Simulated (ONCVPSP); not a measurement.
What one change does to a pseudopotential (Am, ONCV)

* Element: Am
* Generator: ONCVPSP 4.0.1
* Type: optimised norm-conserving Vanderbilt (ONCV)
* Functional: PBE
* Relativity: scalar-relativistic
* Frozen core: [Xe] 4f14 5d10 5f7
* Valence charge: 10
* Reference configuration: 6s2 6p6 7s2
* Partial waves: 6s+7s: rc 2.45 bohr, ncon 3, nbas 8, qcut 5.1 1/bohr, 2 projectors; 6p: rc 2.35 bohr, ncon 3, nbas 7, qcut 5.3 1/bohr, 2 projectors, debl 2.8 Ha; d scattering state at 0.02 Ha: rc 2.60 bohr, ncon 3, nbas 6, qcut 3.6 1/bohr, 2 projectors, debl 2.3 Ha
* Local potential: polynomial inside 1.65 bohr (lpopt 4, dvloc0 0 Ha)
* Core correction: Teter function, fcfact 1.75, rcfact 1.7

In the d channel the program set the typed energies aside and used 0.050, 2.350 Ha.

Change: core correction Teter function, fcfact 1.75, rcfact 1.14.

Cutoffs: the cutoffs (Ha) at which the residual kinetic energy of the hardest occupied pseudo-wave falls to 1 and 0.1 mHa per electron; they do not see the model core or the augmentation charge, which bear on the density cutoff. Errors are all-electron minus pseudo energies relative to the spin-unpolarised reference configuration.

Task: How do hardness, ghosts and transferability respond?

Result: The potential gets neither clearly harder nor softer (8.2 Ha and 11 Ha → 8.2 Ha and 11 Ha); of the 4 tests that both files solve, the error grows in 1 and shrinks in 3 by more than 15 % and 0.3 meV (median size 23.0 → 25.0 meV); neither file shows a bound ghost. A model core, the more so a compact one, raises the density cutoff, which this test does not measure.

| quantity | base | changed |
| --- | --- | --- |
| cutoff, loose | 8.2 Ha | 8.2 Ha |
| cutoff, tight | 11 Ha | 11 Ha |
| bound ghosts | none | none |
| GHOST(+) flags under 300 eV | s at 95.9 eV | s at 95.9 eV |
| error for 6s2 6p6 7s1, meV [ΔE 6.39 eV] | -36 | -20 |
| error for 6s2 6p6 7s0, meV [ΔE 18.27 eV] | -192 | -72 |
| error for 6s2 6p6 7s1.5, meV [ΔE 2.55 eV] | -8.0 | -5.6 |
| error for 6s2 6p6 6d1 7s0, meV [ΔE 8.77 eV] | -10 | +30 |
| s: phases at 2.48 bohr within 0.05 rad from the reference energy up to (Ha; the scan ends near 5) | 2.7 | 2.7 |
| p: phases at 2.38 bohr within 0.05 rad from the reference energy up to (Ha; the scan ends near 5) | to the end of the scan | to the end of the scan |
| d: phases at 2.64 bohr within 0.05 rad from the reference energy up to (Ha; the scan ends near 5) | to the end of the scan | to the end of the scan |
| rms error of d²Exc/dni dnj with the model core, mHa | 3.25 | 6.18 |

The phases are scanned on a grid, which can step over a narrow ghost, so a range of agreement may be shorter than given.

Run times: of two timed runs behind this, the shorter took 5.1 s of wall time and the longer 5.2 s, on one thread (processor not recorded).
